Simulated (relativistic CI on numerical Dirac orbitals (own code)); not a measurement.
**Cf³⁹⁺: sensitivity of the levels to the model**

Base calculation: Dirac-Coulomb-Breit CI, KLI orbitals optimised for each configuration, a model potential for QED, unscaled Slater integrals.

Configuration list (outside the closed core [Ar] 3d10): 4s2 4p6 4d10 4f13, 4s2 4p6 4d9 4f14, 4s2 4p6 4d10 4f12 5s, 4s2 4p6 4d10 4f11 5s2, 4s2 4p6 4d10 4f12 5p, 4s2 4p6 4d10 4f11 5s 5p, 4s2 4p5 4d10 4f14, 4s2 4p6 4d10 4f12 5d, 4s2 4p6 4d10 4f11 5p2, 4s2 4p6 4d10 4f11 5s 5d, 4s2 4p6 4d9 4f12 5s2, 4s 4p6 4d10 4f14, 4s2 4p6 4d8 4f14 5s, 4s2 4p6 4d9 4f13 5p, 4s2 4p6 4d10 4f12 6s, 4s2 4p6 4d10 4f12 5g. Levels of other configurations are missing.

Variants: (1) Breit term removed; (2) only the first 3 configurations. Shifts of the energy above 4s2 4p6 4d10 4f13 2F°_7/2, in cm⁻¹, for the lowest level and the first level of each name with at least 55 % of one term (blank where a level changes its place among those of its configuration and J or its character, or is not in the variant):

```tsv
Level	Base	Δ(1)	Δ(2)
4s2 4p6 4d10 4f13 2F°_7/2	0	0	0
4s2 4p6 4d10 4f13 2F°_5/2	138525	+4167	+7
4s2 4p6 4d10 4f12 5s 4H_13/2	2014765	-8839	+2726
4s2 4p6 4d10 4f12 5s 2H_11/2	2028891	-9159	+3034
4s2 4p6 4d10 4f12 5s 4F_9/2	2031503	-10658	+3930
4s2 4p6 4d10 4f12 5s 4H_9/2	2153717	-5609	+3229
4s2 4p6 4d10 4f12 5s 4H_11/2	2154122	-5257	+2501
4s2 4p6 4d10 4f12 5s 4F_7/2	2167884	-6473	+4080
4s2 4p6 4d10 4f12 5s 4F_5/2	2177421	-7139	+4273
4s2 4p6 4d10 4f12 5s 4P_5/2	2220674	-7216	+5611
4s2 4p6 4d10 4f12 5s 2I_13/2	2235392	-3644	+2963
4s2 4p6 4d10 4f12 5s 2I_11/2	2236186	-4026	+3659
4s2 4p6 4d10 4f12 5s 4P_3/2	2250947	-8946	+6819
4s2 4p6 4d10 4f12 5s 2P_1/2	2261237	-9132	+6599
```

At this charge energies of transitions that change n are usually good to better than 1 %, and those within a shell (Δn = 0) to a few per cent.

Ionisation energy from the two ground configurations alone: base 1812.21 eV; Breit term removed 1812.72 eV. The NIST ASD value (theoretical) is 1700 eV. The gap of more than 2 % comes from missing correlation, or from a tabulated value that is itself an estimate.

LS names give the leading component of a level, which can be under half, so a name can repeat, a term be missing and a line seem to break the LS rules.

Timing: 3 timed runs behind this took 0.18 to 3.6 s of wall time each, on one thread (processor not recorded).
